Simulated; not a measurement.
Results of a calculation; reference values are marked as such.
Question: These are the eigenvalues of the occupied orbitals of an atom or ion with whole-number occupations (eV). Level of theory: scalar-relativistic Kohn-Sham, r2SCAN, spin-polarised, spherical densities, finite nucleus; meta-GGA in the generalised Kohn-Sham scheme; Fermi nuclear charge, rms radius of each element as measured or else 0.836 A^(1/3) + 0.57 fm (a radial shooting solver on a logarithmic mesh with Libxc functionals).

orbital  eigenvalue
1s down   -122322.9
1s up     -122322.9
2s down   -23107.95
2s up     -23107.94
2p down   -19063.34
2p up     -19063.33
3s up     -5898.820
3s down   -5897.990
3p up     -4777.936
3p down   -4777.070
3d up     -3832.188
3d down   -3831.536
4s up     -1538.730
4s down   -1538.336
4p up     -1171.530
4p down   -1171.275
4d up     -810.3670
4d down   -810.0535
4f up     -432.4192
4f down   -431.7363
5s up     -354.9457
5s down   -352.5521
5p up     -241.1700
5p down   -237.7485
5d up     -122.5301
5d down   -118.1686
6s up      -64.6909
6s down    -60.7767
6p up      -37.3274
6p down    -34.5643
5f up      -16.3040

Which element is it, and in what charge state? The configuration may be excited. Open shells, if any, are filled with parallel spins first.

Answer: Z = 94, plutonium, charge +2: Pu2+ in [Rn] 5f6. The list shows which subshells hold electrons but not how many an open one holds; the 1s level, -4495.3 hartree, gives Z - s = 94.8 by -(Z - s)^2/2, which with screening and relativity narrows Z to a few neighbours, and the depths of the outer levels then fix element, charge and occupations together.

Run time: the calculation behind this took 0.54 s of wall time on one thread (processor not recorded).
